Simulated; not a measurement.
Results of a calculation; reference values are marked as such.
The copper ion Cu3+, configuration [Ne] 3s2 3p5 3d9 (not the ground configuration). Level of theory: non-relativistic Kohn-Sham, TPSS, spin-unpolarised, spherical densities, point nucleus; meta-GGA in the generalised Kohn-Sham scheme (a radial shooting solver on a logarithmic mesh with Libxc functionals).

Local quantities along the radius. ELF = 1/(1 + alpha^2) is the electron localisation function; alpha = (tau - tau_W)/tau_unif compares the Pauli kinetic energy density with that of the uniform gas; -r V(r) is the screened charge that the Kohn-Sham potential presents (atomic units); s = |grad rho|/(2 (3 pi^2)^(1/3) rho^(4/3)) is the reduced gradient; 4 pi r^2 rho is in e/bohr.

r (bohr)    ELF    alpha  -r V(r)       s  4 pi r^2 rho
0.0022    1.000  0.01540    28.91  0.3831        0.8913
0.002797  1.000  0.01613    28.84  0.3875         1.391
0.003528  1.000  0.01708    28.75  0.3929         2.121
0.004485  1.000  0.01841    28.64  0.4001         3.243
0.005701  1.000  0.02025    28.50  0.4094         4.884
0.007247  0.999  0.02287    28.32  0.4215         7.217
0.009213  0.999  0.02670    28.10  0.4373         10.41
0.01162   0.999  0.03230    27.82  0.4572         14.41
0.01477   0.998  0.04147    27.47  0.4842         19.42
0.01878   0.997  0.05699    27.04  0.5199         24.93
0.02387   0.993  0.08523    26.52  0.5669         30.15
0.03035   0.980   0.1411    25.88  0.6276         33.88
0.03858   0.936   0.2611    25.13  0.6999         34.95
0.04865   0.789   0.5170    24.27  0.7629         33.15
0.06185   0.483    1.034    23.20  0.7586         29.68
0.07862   0.288    1.572    21.93  0.5932         27.59
0.09995   0.345    1.379    20.61  0.3606         29.69
0.1271    0.596   0.8238    19.17  0.2910         35.43
0.1602    0.776   0.5371    17.65  0.3716         39.66
0.2037    0.797   0.5047    15.79  0.5255         37.13
0.259     0.591   0.8321    13.92  0.6883         27.93
0.3292    0.246    1.753    11.94  0.6285         19.53
0.4185    0.281    1.598    10.15  0.2863         18.32
0.5278    0.594   0.8266    8.496  0.2506         21.31
0.6709    0.742   0.5898    6.911  0.4064         21.21
0.8529    0.709   0.6413    5.501  0.6139         15.69
1.084     0.533   0.9357    4.589  0.8955         8.685
1.378     0.265    1.667    3.991   1.335         3.683
1.738     0.086    3.267    3.590   2.058         1.264
2.21      0.019    7.241    3.459   3.539        0.3205
2.809     0.003    19.81    3.365   7.245       0.05540

On this mesh the ELF has minima near r = 0.089, 0.37 bohr, which separate the shells, and maxima near 0.18 (0.81), 0.76 (0.74).

Run time: the calculation behind this took 0.06 s (wall time) on one thread of Arm Neoverse V2. The host was shared, so the time is rough.
